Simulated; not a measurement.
Results of a calculation; reference values are marked as such.
Ag XLIII, 5 electrons, occupied as [He] 2s2 2p1. Level of theory: Dirac Kohn-Sham, Wu-Cohen GGA, spin-unpolarised, spherical densities, point nucleus; open shells fill j = l - 1/2 first (a radial shooting solver on a logarithmic mesh with Libxc functionals).

Normalised radial functions P(r) = r R(r) (large component), r in bohr:

r          2p3/2
0.003154  0.0287
0.004343  0.0525
0.005981  0.0949
0.008303  0.1715
0.01143   0.2996
0.01587   0.5160
0.02186   0.8444
0.0301    1.3131
0.04179   1.9201
0.05755   2.5245
0.07925   2.9113
0.11      2.7942
0.1515    2.0876
0.2103    1.0845
0.2896    0.3554
0.3989    0.0607
0.5537    0.0039
0.7625    0.0001

2p3/2 (empty): eigenvalue -6480.6 eV, 0 radial nodes, <r> = 0.111 bohr, 90 % of the charge inside 0.178 bohr.

Cost: the run behind this needed 0.04 s on one thread of Arm Neoverse V2. The host was shared with other jobs, which can slow a run.
